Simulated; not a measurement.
Isolated molecules relaxed with PBE0-D4/def2-TZVP; ΔE leaves out vibrations. CCSD(T)/CBS is the MP2 limit (def2-TZVPP, def2-QZVPP) plus CCSD(T) − MP2 in def2-TZVPP, frozen cores. Functionals use def2-TZVPP. B3LYP here is the variant with VWN-RPA as its local correlation; programs differ in this. One conformer a species, not always the lowest.

Consider the redistribution: `N[SiH2]OC[SiH3]` + `CB(Cl)O[SiH3]` → `[SiH3]CO[SiH2]Cl` + `CB(N)O[SiH3]`.

```json
{"level": "PBE-D4", "ΔE (kcal/mol)": "-14.4", "difference from CCSD(T)/CBS": "0.0"}
{"level": "B3LYP-D4", "ΔE (kcal/mol)": "-14.9", "difference from CCSD(T)/CBS": "-0.5"}
{"level": "ωB97X-V", "ΔE (kcal/mol)": "-14.4", "difference from CCSD(T)/CBS": "0.0"}
{"level": "PBE", "ΔE (kcal/mol)": "-14.3", "difference from CCSD(T)/CBS": "0.1"}
{"level": "r2SCAN", "ΔE (kcal/mol)": "-14.4", "difference from CCSD(T)/CBS": "0.0"}
{"level": "MP2/def2-TZVPP", "ΔE (kcal/mol)": "-13.9", "difference from CCSD(T)/CBS": "0.5"}
{"level": "SCS-MP2/def2-TZVPP", "ΔE (kcal/mol)": "-14.1", "difference from CCSD(T)/CBS": "0.3"}
{"level": "CCSD(T)/def2-TZVPP", "ΔE (kcal/mol)": "-14.0", "difference from CCSD(T)/CBS": "0.4"}
{"level": "MP2/def2-QZVPP", "ΔE (kcal/mol)": "-14.1", "difference from CCSD(T)/CBS": "0.3"}
{"level": "SCS-MP2/def2-QZVPP", "ΔE (kcal/mol)": "-14.3", "difference from CCSD(T)/CBS": "0.1"}
{"level": "CCSD(T)/CBS", "ΔE (kcal/mol)": "-14.4", "difference from CCSD(T)/CBS": "0"}
```

Largest T1 diagnostic among the species: 0.012.

In def2-TZVPP, CCSD(T) changes the Hartree–Fock value by +1.1 kcal/mol (the triples alone add +0.3 kcal/mol) and MP2 changes it by +1.3 kcal/mol.

CCSD(T)/CBS has its own doubt, a few kJ/mol and more with outer-core shells, so smaller differences from it don't rank the levels.

Wall-clock times of runs on species here (11 to 14 atoms): PBE-D4/def2-TZVPP single point (4 runs), 2.3 to 3.7 s each; PBE0-D4/def2-TZVPP single point (4 runs), 3.2 to 5.5 s each; wB97X-V/def2-TZVPP single point (4 runs), 7 to 12 s each; MP2/def2-QZVPP single point (4 runs), 23 to 34 s each; PBE0-D4/def2-TZVP vibrational analysis (2 runs), 2.5 to 2.8 min each; CCSD(T)/def2-TZVPP single point (4 runs), 2.9 to 8.6 min each. They ran on 4 threads of AMD EPYC 9R14 or Arm Neoverse V1 (where recorded). Some hosts were shared, and the program was a development build.
